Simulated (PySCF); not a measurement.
GaF2, SMILES [F][Ga+][F], charge +1. Atoms are numbered in the order given.

```xyz
3

Ga     0.0000     0.0000     0.0000
F      0.0000     0.0000     1.6610
F      0.0000     0.0000    -1.6610
```
Charge +1, spin multiplicity 1.

Coordinates come from a PBE0-D3(BJ)/def2-TZVP optimisation. The spin state was assumed, not searched. The isomer is the one that the SMILES or the coordinates give; other isomers of the formula were not compared.

The numbers are results of PBE0/def2-TZVPD in PySCF, not measurements.

ESP charges are fitted to the potential on shells at 1.4 to 2.0 van der Waals radii. Atomic charges (e):

```json
[
 {"atom": "Ga1", "meta-Löwdin": "1.69", "IAO": "1.77", "ESP fit": "1.51"},
 {"atom": "F2", "meta-Löwdin": "-0.35", "IAO": "-0.39", "ESP fit": "-0.26"},
 {"atom": "F3", "meta-Löwdin": "-0.35", "IAO": "-0.39", "ESP fit": "-0.26"}
]
```
